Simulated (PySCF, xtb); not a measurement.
Ga(H)(Me)2(OH2) (C2H9GaO), SMILES O.[CH3][GaH][CH3] (of its parts, which are bonded in the computed structure), neutral, multiplicity 1.

Harmonic wavenumbers (cm⁻¹) from GFN2-xTB in xtb 6.7.1 at its own minimum, in rising order: 73, 80, 94, 97, 114, 119, 175, 228, 249, 463, 480, 524, 531, 584, 643, 656, 686, 1299, 1306, 1425, 1460, 1467, 1471, 1478, 1546, 2916, 2919, 2928, 2936, 2942, 2951, 3538, 3544.

Task: What does B3LYP-D3(BJ)/def2-SVP in PySCF give at its own minimum? (Estimate from the structure and the level; the computed values follow.)

Result: 73, 82, 91, 123, 132, 148, 252, 402, 446, 527, 540, 566, 620, 661, 742, 758, 765, 1216, 1219, 1432, 1434, 1440, 1442, 1608, 1853, 3010, 3020, 3096, 3098, 3104, 3118, 3778, 3872. Paired by order, the mean absolute difference is 99 cm⁻¹ and the zero-point energies are 59.9 and 63.9 kcal/mol.
